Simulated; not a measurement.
All-electron atom: Db II in [Rn] 5f13 6d3 7s2 (not the ground configuration).

All-electron calculation, Dirac Kohn-Sham, LDA (Slater exchange, Perdew-Wang correlation), spin-unpolarised, spherical densities, finite nucleus; open shells fill j = l - 1/2 first; Fermi nuclear charge, rms radius 5.96 fm (estimated from 0.836 A^(1/3) + 0.57 fm). Program: a radial shooting solver on a logarithmic mesh with Libxc functionals.

Energy parts (hartree):
total: -39699.2016
kinetic: 53073.8269
electron-nucleus: -106596.5148
Hartree: 14420.7858
exchange-correlation: -597.2994

Orbitals (lengths in bohr, moments of r in powers of bohr; <r^-3> diverges for s and p1/2):
orbital  occ.  eigenvalue (hartree)  <r^-3>       <r^4>      <r>
1s1/2       2             -5915.749       -   9.366e-08  0.01107
2s1/2       2             -1166.052       -  0.00001176  0.04550
2p1/2       2             -1132.561       -   6.352e-06  0.03593
2p3/2       4             -854.6161   57740  0.00001577  0.04810
3s1/2       2             -306.7540       -   0.0004192   0.1196
3p1/2       2             -290.7406       -   0.0003438   0.1112
3p3/2       4             -224.5461   15200   0.0006630   0.1329
3d3/2       4             -199.3066    2742   0.0004050   0.1136
3d5/2       6             -187.1131    1928   0.0004824   0.1197
4s1/2       2             -84.45577       -    0.008021   0.2571
4p1/2       2             -76.82159       -    0.007852   0.2532
4p3/2       4             -58.45306    4308     0.01395   0.2939
4d3/2       4             -46.43977   751.1     0.01358   0.2863
4d5/2       6             -43.28382   510.7     0.01571   0.2976
4f5/2       6             -27.44889   135.6     0.01374   0.2782
4f7/2       8             -26.54719   124.3     0.01471   0.2835
5s1/2       2             -20.66841       -      0.1235   0.5157
5p1/2       2             -17.39160       -      0.1387   0.5276
5p3/2       4             -12.38722    1166      0.2494   0.6111
5d3/2       4              -7.59141   178.3      0.3589   0.6580
5d5/2       6              -6.85977   118.5      0.4227   0.6852
5f5/2       6              -1.42062   19.98       1.507   0.8715
5f7/2       7              -1.29342   17.84       1.711   0.8956
6s1/2       2              -3.52019       -       2.631    1.103
6p1/2       2              -2.46049       -       3.882    1.203
6p3/2       4              -1.58500   188.8       8.572    1.459
6d3/2       3              -0.46829   14.44       46.77    2.105
6d5/2       0              -0.41197   8.811       62.39    2.257
7s1/2       2              -0.51377       -       121.6    2.841

The highest occupied level is 6d3/2 at -12.743 eV. Summed over all electrons, <r^2> = 72.55 bohr^2, which gives a Langevin (diamagnetic) susceptibility term of -57.5 x 10^-6 cm^3/mol. The density falls to 0.001 e/bohr^3 at r = 4.46 bohr. The electron density at the nucleus is 1.869e+07 e/bohr^3.

The calculation behind this needed 0.22 s on one thread (processor not recorded).
